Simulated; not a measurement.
Md+, configuration [Xe] 4f14 5d10 5f13 6s1 6p6 7s1 6d1 (not the ground configuration). All-electron calculation, Dirac Kohn-Sham, XLYP, spin-unpolarised, spherical densities, finite nucleus; open shells are shared between the two j in proportion to 2j + 1; Fermi nuclear charge, rms radius 5.89 fm (estimated from 0.836 A^(1/3) + 0.57 fm). Program: a radial shooting solver on a logarithmic mesh with Libxc functionals.

Normalised radial functions P(r) = r R(r) (large component), r in bohr:

r           6p3/2    6d3/2    6d5/2
0.002062   0.0062   0.0001   0.0000
0.002419   0.0082   0.0002   0.0001
0.002839   0.0108   0.0003   0.0001
0.003332   0.0141   0.0004   0.0002
0.003879   0.0182   0.0006   0.0003
0.004552   0.0237   0.0009   0.0004
0.005341   0.0306   0.0012   0.0006
0.006268   0.0392   0.0018   0.0009
0.007297   0.0492   0.0025   0.0014
0.008563   0.0618   0.0037   0.0022
0.01005    0.0767   0.0053   0.0033
0.01179    0.0937   0.0076   0.0049
0.01384    0.1124   0.0108   0.0073
0.01611    0.1308   0.0150   0.0106
0.01891    0.1491   0.0211   0.0154
0.02219    0.1640   0.0292   0.0220
0.02604    0.1720   0.0397   0.0309
0.03055    0.1688   0.0530   0.0423
0.03557    0.1515   0.0681   0.0558
0.04174    0.1145   0.0860   0.0722
0.04898    0.0570   0.1046   0.0900
0.05748   -0.0184   0.1210   0.1069
0.06746   -0.1027   0.1313   0.1193
0.07853   -0.1765   0.1308   0.1228
0.09216   -0.2269   0.1142   0.1125
0.1081    -0.2272   0.0775   0.0837
0.1269    -0.1626   0.0206   0.0351
0.1489    -0.0363  -0.0500  -0.0287
0.1734     0.1154  -0.1172  -0.0932
0.2035     0.2588  -0.1689  -0.1479
0.2388     0.3255  -0.1809  -0.1695
0.2802     0.2704  -0.1392  -0.1428
0.3288     0.0913  -0.0455  -0.0654
0.3828    -0.1453   0.0731   0.0410
0.4492    -0.3723   0.1938   0.1576
0.5271    -0.4764   0.2693   0.2406
0.6186    -0.3953   0.2677   0.2574
0.726     -0.1387   0.1802   0.1947
0.8451     0.1979   0.0329   0.0712
0.9918     0.5480  -0.1569  -0.0992
1.164      0.8037  -0.3452  -0.2776
1.366      0.9163  -0.5011  -0.4341
1.59       0.8910  -0.6021  -0.5445
1.866      0.7608  -0.6531  -0.6120
2.19       0.5770  -0.6510  -0.6299
2.57       0.3898  -0.6052  -0.6042
3.015      0.2335  -0.5274  -0.5437
3.51       0.1270  -0.4352  -0.4634
4.119      0.0579  -0.3313  -0.3661
4.834      0.0223  -0.2326  -0.2677
5.673      0.0071  -0.1488  -0.1792
6.657      0.0018  -0.0853  -0.1080
7.75       0.0004  -0.0440  -0.0587
9.095      0.0001  -0.0186  -0.0264
10.67      0.0000  -0.0066  -0.0100

6p3/2: eigenvalue -31.760 eV, 4 radial nodes at r = 0.0554, 0.155, 0.349, 0.775 bohr, <r> = 1.64 bohr, 90 % of the charge inside 2.38 bohr. 6d3/2: eigenvalue -8.083 eV, 3 radial nodes at r = 0.133, 0.349, 0.870 bohr, <r> = 2.66 bohr, 90 % of the charge inside 4.17 bohr. 6d5/2: eigenvalue -7.297 eV, 3 radial nodes at r = 0.139, 0.362, 0.906 bohr, <r> = 2.85 bohr, 90 % of the charge inside 4.50 bohr.

Time and hardware: the calculation behind this took 0.31 s on one thread of Arm Neoverse N1. The host was shared with other jobs, which can slow a run.
